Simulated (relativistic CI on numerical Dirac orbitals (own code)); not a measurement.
## Sensitivity of the levels of Ac XLVIII to α and to the nuclear radius

Calculated at this level of theory: Dirac-Coulomb-Breit CI, orbitals from a KLI potential per configuration, derivatives by finite differences, unscaled Slater integrals, QED left out (own radial code, finite nucleus).

Configurations in the expansion (outside the closed core [Ar] 3d10): 4s²4p⁶4d⁶, 4s²4p⁶4d⁵4f, 4s²4p⁴4d⁸, 4s4p⁶4d⁷, 4p⁶4d⁸, 4s²4p⁶4d⁵5s, 4s²4p⁶4d⁴5s², 4s4p⁶4d⁶5s. Levels of other configurations are missing.

With x = (α/α₀)² − 1 an excitation energy changes as ω = ω₀ + qx; K = 2q/ω₀ is the relative enhancement. Terms are leading LS components, so labels can repeat. The field-shift factor is F = δν/δ⟨r²⟩ for the transition from the lowest level.

Lowest level 4s²4p⁶4d⁶ ³F4.

```tsv
Level	ω₀ (cm⁻¹)	q (cm⁻¹)	K	F (GHz/fm²)
4s²4p⁶4d⁶ ³P2	29533	3562	0.241	-1.82
4s²4p⁶4d⁶ ³P0	105005	17430	0.332	1.57
4s²4p⁶4d⁶ ⁵D3	349645	395800	2.26	24
4s²4p⁶4d⁶ ⁵D4	356544	387500	2.17	24.4
4s²4p⁶4d⁶ ⁵D1	367892	397000	2.16	23.8
4s²4p⁶4d⁶ ³G5	394534	386800	1.96	24.8
4s²4p⁶4d⁶ ³H6	398457	385600	1.94	25.6
4s²4p⁶4d⁶ ³F2	417062	391600	1.88	22.1
4s²4p⁶4d⁶ ³D3	425813	392400	1.84	24.3
4s²4p⁶4d⁶ ³P0	459466	387200	1.69	23.3
4s²4p⁶4d⁶ ³P1	481072	398200	1.66	24.4
4s²4p⁶4d⁶ ¹G4	485174	396400	1.63	25.8
4s²4p⁶4d⁶ ³D2	485658	404200	1.66	25.2
4s²4p⁶4d⁶ ³F3	491134	391300	1.59	24.8
4s²4p⁶4d⁶ ⁵D2	722317	786500	2.18	46.9
4s²4p⁶4d⁶ ⁵D0	733006	782600	2.14	48.7
4s²4p⁶4d⁶ ³H4	752634	780700	2.07	48.2
4s²4p⁶4d⁶ ⁵D3	762581	778700	2.04	47.6
4s²4p⁶4d⁶ ³H5	774420	781200	2.02	49.3
4s²4p⁶4d⁶ ¹I6	793000	777900	1.96	50.3
4s²4p⁶4d⁶ ³F3	798550	785700	1.97	48.6
4s²4p⁶4d⁶ ³D1	802361	777600	1.94	46.8
4s²4p⁶4d⁶ ¹G4	818410	777400	1.9	48.8
```

At this charge energies of transitions that change n are usually good to better than 1 %, and those within a shell (Δn = 0) to a few per cent.
